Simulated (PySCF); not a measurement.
**Telling isomers of C$_{8}$H$_{5}$NO apart by NMR**

PySCF 2.14 calculation with GIAO PBE0/pcSseg-1 shieldings and coordinates at the GFN2-xTB level; gas phase, one averaged value for each set of equivalent atoms, a single conformation, no relativistic terms.

Chemical shifts δ = σref − σ; TMS for ¹H and ¹³C, all at this level. Where no couplings were computed, multiplicities follow the n + 1 count of equivalent neighbours, and m marks all less simple cases (inequivalent or close neighbours, rings, F or P nearby). Shifts are as computed. Against solution values, carbons near 30 ppm lie about +3 ppm off and those near 130 ppm about +5 ppm. Of 1211 compounds with measured shifts, 218 miss one by over three times the rms of a fit or turn the order of signals round; such compounds aren't used in these exercises.

(1) Tabulate the signals of `N#Cc1ccc(C=O)cc1`, `N#Cc1ccccc(=O)c1` and their relative energies.

(2) What is the quickest way to tell N#Cc1ccc(C=O)cc1 from N#Cc1ccccc(=O)c1?

## Answers

(1) 
| SMILES | carbon types | δC | δH | E rel. (kcal/mol) |
| --- | --- | --- | --- | --- |
| N#Cc1ccc(C=O)cc1 | 3×C 5×CH | 195.3, 142.2, 140.3, 136.9, 123.8, 123.1 | 10.25 (s, 1H), 8.31 (m, 2H), 8.17 (m, 2H) | 0.0 |
| N#Cc1ccccc(=O)c1 | 3×C 5×CH | 187.0, 159.8, 157.1, 143.0, 142.4, 140.1, 125.5, 125.2 | 7.60 (s, 1H), 7.33 (m, 1H), 7.24 (m, 1H), 7.16 (m, 1H), 7.16 (m, 1H) | 26.3 |

Energies are electronic energies at PBE0/pcSseg-1 on these geometries, without zero-point or thermal terms, each for the one conformer computed, which needn't be the lowest.

(2) Count the carbon signals: 6 against 8. The first has an aldehyde carbonyl carbon (CH) at 195.3 ppm, the second a ring carbonyl carbon (C) at 187.0 ppm. In the proton spectra the most deshielded non-exchanging signals are 10.25 (s, 1H) and 7.60 (s, 1H).

Of two timed runs behind this (PBE0/pcSseg-1 NMR shielding; inputs of 15 atoms), the shorter needed 20 s of wall time and the longer 67 s, on one thread of Intel Xeon at 2.7 GHz (where recorded). Some hosts were shared, so the times are rough.
